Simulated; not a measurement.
Consider the substitution at a C–Al bond: `[CH3][AlH][O][SiH3]` + `B1[NH][AlH][SiH2]1` → `C[N]1B[SiH2][AlH]1` + `[AlH2][O][SiH3]`.

Program: an electronic-structure code. Geometries: PBE0-D4/def2-TZVP. ΔE: electronic, gas phase. CCSD(T)/CBS is the MP2 limit (def2-TZVPP, def2-QZVPP) plus CCSD(T) − MP2 in def2-TZVPP, frozen cores. Functionals use def2-TZVPP. Each species was taken in one conformer, which may not be the lowest.

```json
{"level": "BHLYP-D4", "ΔE (kJ/mol)": "75.2"}
{"level": "ωB97X-V", "ΔE (kJ/mol)": "74.6"}
{"level": "LC-ωPBE", "ΔE (kJ/mol)": "79.8"}
{"level": "MP2/def2-TZVPP", "ΔE (kJ/mol)": "76.9"}
```

(1) What does CCSD(T)/CBS give? (Estimate.)

Largest T1 diagnostic among the species: 0.015.

Results:

(1) The program gave: +77.9 kJ/mol. The listed levels differ from it by -2.7, -3.3, 1.9, -1.0 kJ/mol.

Leaving LDA and LC-ωPBE aside and taking each functional with its dispersion term where it has one, the values, not all of them listed here, spread over 10.3 kJ/mol, from revPBE-D4 to r2SCANh-D4. LDA lies −4.6 kJ/mol from PBE without D4. The D4 term adds −3.6 kJ/mol with B3LYP and −1.9 kJ/mol with PBE0; it sums over pairs of atoms, weighted by their polarisabilities, and B3LYP, whose exchange is more repulsive, gets the larger term.

B3LYP here is the variant with VWN-RPA as its local correlation; programs differ in this.

CCSD(T)/CBS has its own doubt, a few kJ/mol and more with outer-core shells, so smaller differences from it don't rank the levels.

Wall-clock times of runs on species here (8 to 12 atoms): LC-wPBE/def2-TZVPP single point (3 runs), 0.85 to 3.2 s each; PBE0-D4/def2-TZVPP single point (4 runs), 0.8 to 6 s each; MP2/def2-QZVPP single point (4 runs), 4.2 to 31 s each; PBE0-D4/def2-TZVP vibrational analysis (4 runs), 22 s to 3.6 min each. They ran on 2 to 4 threads of Arm Neoverse V1 or Intel Xeon 6975P-C (where recorded). Some hosts were shared with other jobs. The program was a development build.
